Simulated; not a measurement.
Exchange energies: the exact (Fock) value of the Kohn-Sham orbitals and density-functional approximations, in hartree. Species: Am+ [Rn] 5f7 7s1; F6+ [He] 2s1. Method: non-relativistic Kohn-Sham, LDA (Slater exchange, Perdew-Wang correlation), spin-polarised, spherical densities, point nucleus; computed with a radial shooting solver on a logarithmic mesh with Libxc functionals. Every spin shell is full or empty, so the densities are truly spherical. Functionals are evaluated on that one density, not self-consistently.

functional       Am+       F6+
exact       -454.573  -6.08552
LDA          -438.63   -5.2792
B88          -454.88   -6.0643
PBE          -453.10   -6.0047
revPBE       -453.43   -6.0841
PW91         -454.80   -6.0237
PW86         -452.58   -6.1091
OPTX         -464.13   -6.0734
AM05         -439.39   -5.4551
SOGGA        -446.97   -5.7340
APBE         -455.58   -6.0992
revTPSS      -450.57   -6.0991
SCAN         -454.66   -6.0752
r2SCAN       -453.59   -6.0721
Tao-Mo       -450.85   -6.1139
MVS          -454.75   -6.0655

Timing: of two timed runs behind this, the shorter took 0.13 s of wall time and the longer 0.5 s, on one thread (processor not recorded).
